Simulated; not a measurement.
Nudged elastic band run: BCl2H4NO

The input (input.yaml):

```yaml
crystal:
  periodic: [false, false, false]
  atoms:
    - { symbol: B, position_ang: [-0.03152, 0.261268, 0.392239] }
    - { symbol: O, position_ang: [-0.590569, -0.226735, 1.575322] }
    - { symbol: H, position_ang: [-0.926191, -1.124906, 1.476581] }
    - { symbol: Cl, position_ang: [1.561412, -0.557988, -0.163744] }
    - { symbol: Cl, position_ang: [-1.218791, 0.487102, -1.041115] }
    - { symbol: "N", position_ang: [0.418106, 1.778301, 0.782619] }
    - { symbol: H, position_ang: [0.876478, 2.2331, -0.01052] }
    - { symbol: H, position_ang: [-0.407876, 2.32337, 1.048587] }
    - { symbol: H, position_ang: [1.070951, 1.74889, 1.572033] }
basis:
  gaussian: { orbitals: def2-SVP }
hamiltonian:
  xc: b3lyp
neb:
  order_check: false
  images: 5
  f_tol: 0.05
  max_iterations: 60
  final_atoms:
    - { symbol: B, position_ang: [0.28777308, 0.71254636, -0.40615917] }
    - { symbol: O, position_ang: [-0.21866073, -0.4030395, 2.42339096] }
    - { symbol: H, position_ang: [-1.03090584, -0.61777678, 1.9440774] }
    - { symbol: Cl, position_ang: [1.69596898, -0.25720755, -0.84851335] }
    - { symbol: Cl, position_ang: [-1.34757108, 0.16346719, -0.85398196] }
    - { symbol: "N", position_ang: [0.43663337, 1.92860984, 0.26302753] }
    - { symbol: H, position_ang: [1.34895477, 2.31019676, 0.48683884] }
    - { symbol: H, position_ang: [-0.34122376, 2.55811854, 0.42334593] }
    - { symbol: H, position_ang: [-0.07896878, 0.52748713, 2.19997582] }
  initial_path:
    images:
      - { positions_ang: [[-0.03152, 0.261268, 0.392239], [-0.590569, -0.226735, 1.575322], [-0.926191, -1.124906, 1.476581], [1.561412, -0.557988, -0.163744], [-1.218791, 0.487102, -1.041115], [0.418106, 1.778301, 0.782619], [0.876478, 2.2331, -0.01052], [-0.407876, 2.32337, 1.048587], [1.070951, 1.74889, 1.572033]] }
      - { positions_ang: [[-0.00805868, 0.18350606, 0.24926766], [-0.41847382, -0.16701574, 1.62290071], [-0.95217231, -0.86288706, 1.64561056], [1.6096469, -0.35191659, -0.39601981], [-1.31546484, 0.34993158, -1.04981417], [0.41159433, 1.75558787, 0.73641445], [0.95929048, 2.09843517, 0.46191663], [-0.3125078, 2.40060433, 0.78949514], [0.77814574, 1.51615638, 1.57223082]] }
      - { positions_ang: [[0.01540264, 0.10574413, 0.10629632], [-0.24637864, -0.10729649, 1.67047942], [-0.97815363, -0.60086812, 1.81464011], [1.6578818, -0.14584519, -0.62829561], [-1.41213869, 0.21276116, -1.05851335], [0.40508267, 1.73287474, 0.69020991], [1.04210296, 1.96377034, 0.93435327], [-0.2171396, 2.47783866, 0.53040329], [0.48534049, 1.28342277, 1.57242864]] }
      - { positions_ang: [[0.03886396, 0.02798219, -0.03667502], [-0.07428346, -0.04757723, 1.71805813], [-1.00413494, -0.33884918, 1.98366967], [1.70611669, 0.06022622, -0.86057142], [-1.50881253, 0.07559073, -1.06721252], [0.398571, 1.71016161, 0.64400536], [1.12491545, 1.82910552, 1.4067899], [-0.1217714, 2.55507299, 0.27131143], [0.19253523, 1.05068915, 1.57262646]] }
      - { positions_ang: [[0.12183367, 0.25617025, -0.1598364], [-0.12240922, -0.16606465, 1.95316908], [-1.01305857, -0.43182505, 1.97047225], [1.70273412, -0.04558504, -0.85655206], [-1.45506538, 0.10488289, -0.99613567], [0.41125845, 1.78297769, 0.51701275], [1.19959522, 1.98946927, 1.10013955], [-0.19492219, 2.55608817, 0.3219896], [0.1020339, 0.87628848, 1.78174291]] }
      - { positions_ang: [[0.20480337, 0.4843583, -0.28299779], [-0.17053497, -0.28455208, 2.18828002], [-1.02198221, -0.52480092, 1.95727483], [1.69935155, -0.15139629, -0.8525327], [-1.40131823, 0.13417504, -0.92505882], [0.42394591, 1.85579377, 0.39002014], [1.274275, 2.14983301, 0.79348919], [-0.26807298, 2.55710336, 0.37266777], [0.01153256, 0.7018878, 1.99085936]] }
      - { positions_ang: [[0.28777308, 0.71254636, -0.40615917], [-0.21866073, -0.4030395, 2.42339096], [-1.03090584, -0.61777678, 1.9440774], [1.69596898, -0.25720755, -0.84851335], [-1.34757108, 0.16346719, -0.85398196], [0.43663337, 1.92860984, 0.26302753], [1.34895477, 2.31019676, 0.48683884], [-0.34122376, 2.55811854, 0.42334593], [-0.07896878, 0.52748713, 2.19997582]] }
```

Launched with:

```bash
$ dft run input.yaml --threads 2 --pin off --max-ram 3072MiB --backend cpu --events-out ev --progress --plain --runs-dir out
```

Output, in part (warnings, iteration lines, the closing report on the highest movable image, with atoms numbered from 0):

```
NEB end point (image 0): max|allowed force component| = 4.781e-3 eV/Å (the criterion of neb.relax_end_points is 1.000e-2)
NEB end point (image 6): max|allowed force component| = 2.125e-2 eV/Å (the criterion of neb.relax_end_points is 1.000e-2)
NEB iter   1: max|band force component| = 3.478e1 eV/Å  barrier→ = 7.2475 eV  barrier← = 6.4236 eV  Δτ_max = 0.1977 Å  (189 SCF iters)
NEB iter   2: max|band force component| = 3.249e0 eV/Å  barrier→ = 3.0789 eV  barrier← = 2.2551 eV  Δτ_max = 0.2000 Å  (174 SCF iters)
NEB iter   3: max|band force component| = 7.205e0 eV/Å  barrier→ = 1.7247 eV  barrier← = 0.9009 eV  Δτ_max = 0.0997 Å  (153 SCF iters)
NEB iter   4: max|band force component| = 3.289e0 eV/Å  barrier→ = 1.4103 eV  barrier← = 0.5864 eV  Δτ_max = 0.2000 Å  (143 SCF iters)
NEB iter   5: max|band force component| = 1.104e0 eV/Å  barrier→ = 1.3605 eV  barrier← = 0.5366 eV  Δτ_max = 0.1872 Å  (141 SCF iters)
NEB iter   6: max|band force component| = 8.864e-1 eV/Å  barrier→ = 1.3317 eV  barrier← = 0.5078 eV  Δτ_max = 0.0964 Å  (151 SCF iters)
NEB iter   7: max|band force component| = 4.399e-1 eV/Å  barrier→ = 1.2738 eV  barrier← = 0.4499 eV  CI = image 4  Δτ_max = 0.1009 Å  (145 SCF iters)
NEB iter   8: max|band force component| = 8.168e-1 eV/Å  barrier→ = 1.2958 eV  barrier← = 0.4719 eV  CI = image 4  Δτ_max = 0.1390 Å  (143 SCF iters)
NEB iter   9: max|band force component| = 8.708e-1 eV/Å  barrier→ = 1.3587 eV  barrier← = 0.5348 eV  CI = image 4  Δτ_max = 0.0642 Å  (143 SCF iters)
NEB iter  10: max|band force component| = 2.999e-1 eV/Å  barrier→ = 1.3240 eV  barrier← = 0.5001 eV  CI = image 4  Δτ_max = 0.1310 Å  (146 SCF iters)
NEB iter  11: max|band force component| = 1.896e-1 eV/Å  barrier→ = 1.3178 eV  barrier← = 0.4939 eV  CI = image 4  Δτ_max = 0.1943 Å  (147 SCF iters)
NEB iter  12: max|band force component| = 9.458e-1 eV/Å  barrier→ = 1.3148 eV  barrier← = 0.4909 eV  CI = image 4  Δτ_max = 0.1014 Å  (143 SCF iters)
NEB iter  13: max|band force component| = 2.758e-1 eV/Å  barrier→ = 1.3139 eV  barrier← = 0.4900 eV  CI = image 4  Δτ_max = 0.0844 Å  (143 SCF iters)
NEB iter  14: max|band force component| = 4.313e-1 eV/Å  barrier→ = 1.3139 eV  barrier← = 0.4900 eV  CI = image 4  Δτ_max = 0.0230 Å  (124 SCF iters)
NEB iter  15: max|band force component| = 7.220e-2 eV/Å  barrier→ = 1.3138 eV  barrier← = 0.4899 eV  CI = image 4  Δτ_max = 0.0115 Å  (123 SCF iters)
NEB iter  16: max|band force component| = 3.790e-2 eV/Å  barrier→ = 1.3138 eV  barrier← = 0.4899 eV  CI = image 4  Δτ_max = 0.0000 Å  (245 SCF iters)
Total energy: -29316.84262580 eV, -1077.3740948285 hartree
Atom 0 at     0.165211     0.384715     0.155221 Å, force    -0.001539    -0.000888     0.001967 eV/Å
Atom 1 at    -0.078270    -0.209743     1.602966 Å, force    -0.003665     0.002764    -0.003314 eV/Å
Atom 2 at    -0.969886    -0.579972     1.698217 Å, force     0.002802    -0.001365     0.000576 eV/Å
Atom 3 at     1.657084    -0.337513    -0.592889 Å, force     0.001516    -0.001095    -0.001034 eV/Å
Atom 4 at    -1.390045     0.219188    -0.818630 Å, force     0.000308     0.000071     0.000331 eV/Å
Atom 5 at     0.355576     1.812321     0.736275 Å, force     0.000041     0.000738    -0.001111 eV/Å
Atom 6 at     1.304739     2.181028     0.684044 Å, force     0.000066     0.000017     0.000373 eV/Å
Atom 7 at    -0.303223     2.511919     0.397498 Å, force     0.000352     0.000007     0.000166 eV/Å
Atom 8 at     0.010814     0.940458     1.769300 Å, force     0.000119    -0.000249     0.002045 eV/Å
Dipole moment:    -0.218705     0.512994     0.575726 e Å
```

It converged. A vibrational analysis at the climbing image gives one clearly imaginary mode, 1217i cm⁻¹: a first-order saddle point. The orbitals stay closed-shell, which can raise the energy where a bond breaks towards radicals; this wasn't checked here.

Final band (atoms are numbered from 1 in the order of the input):

```csv
image,path coordinate (Å),energy (eV),B1–O2 (Å),N6–H9 (Å),O2–H9 (Å)
0,0.00,0.00,1.40,1.02,2.58
1,0.75,0.02,1.40,1.02,2.39
2,1.49,0.04,1.40,1.02,2.29
3,2.24,0.24,1.42,1.03,2.00
4,2.98,1.31,1.58,1.40,1.17
5,3.71,1.01,2.29,2.04,0.98
6,4.44,0.82,3.08,2.45,0.97
```

The run took 2.7 min on 2 threads of Arm Neoverse V2, on a shared host, peak memory 0.22 GiB.
